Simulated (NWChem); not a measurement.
System: GaAsH5F; SMILES of its parts [AsH3].[F][GaH2]

Input file for NWChem:

```
start job
memory heap 200 mb stack 900 mb global 1100 mb
geometry units angstroms
  Ga    -0.467227     1.227098    -0.004010
  H     -1.263971     1.244605     1.355043
  H     -0.909373     1.697358    -1.441235
  F      1.326440     1.197695     0.218582
  As    -0.040811    -1.408087    -0.377209
  H      0.734554    -2.022707     0.780798
  H      1.018293    -1.660134    -1.442381
  H     -0.900413    -2.636912    -0.686741
end
basis spherical
  Ga library 3-21g
  H library 3-21g
  F library 3-21g
  As library 3-21g
end
dft
  xc b3lyp
  iterations 150
end
driver
  maxiter 120
end
task dft optimize
task dft freq
```

The level has its own optimisation; frequencies are unscaled.

### Question
What results follow from this input? (B3LYP/3-21G.) Quantities: r Ga–H (Å); r F–Ga (Å); r As–Ga (Å); highest harmonic frequency (cm⁻¹); lowest (cm⁻¹); zero-point energy (kcal/mol); dipole (D).

### Answer
```
Property                           Result
---------------------------------  ------
r Ga–H (Å)                          1.561
r F–Ga (Å)                          1.737
r As–Ga (Å)                         2.735
highest harmonic frequency (cm⁻¹)    2161
lowest (cm⁻¹)                         124
zero-point energy (kcal/mol)         24.8
dipole (D)                           3.02
```
